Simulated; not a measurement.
The input (input.yaml):

```yaml
crystal:
  periodic: [false, false, false]
  atoms:
    - { symbol: B, position_ang: [0.0, 0.0, 0.0] }
    - { symbol: H, position_ang: [0.0, 0.0, 1.54] }
    - { symbol: F, position_ang: [1.1431, 0.0, -0.66] }
    - { symbol: H, position_ang: [-1.0305, 0.0, -0.595] }
    - { symbol: Br, position_ang: [0.1049, 2.2181, 0.7379] }
    - { symbol: H, position_ang: [0.041, 0.8666, 1.7013] }
basis:
  gaussian: { orbitals: def2-SVP }
hamiltonian:
  xc: pbe0
  dispersion: d4
relax:
  f_tol: 0.15
  max_steps: 25
  restrain:
    - { distance: [0, 4], at: 2.04, k: 30.0 }
    - { distance: [5, 1], at: 0.66, k: 30.0 }
    - { distance: [0, 1], at: 2.39, k: 30.0 }
    - { distance: [5, 4], at: 2.75, k: 30.0 }
output:
  orbitals: {}
```

Launched with:

```bash
$ dft run input.yaml --threads 1 --pin off --max-ram 2048MiB --backend cpu --events-out ev --progress --plain --runs-dir out
```

Hardware: 1 thread of Arm Neoverse V1, with other jobs on the host.

Roughly how long does this run take, and how much memory?

26 s, with a peak of 0.14 GiB, for 9 ionic steps.
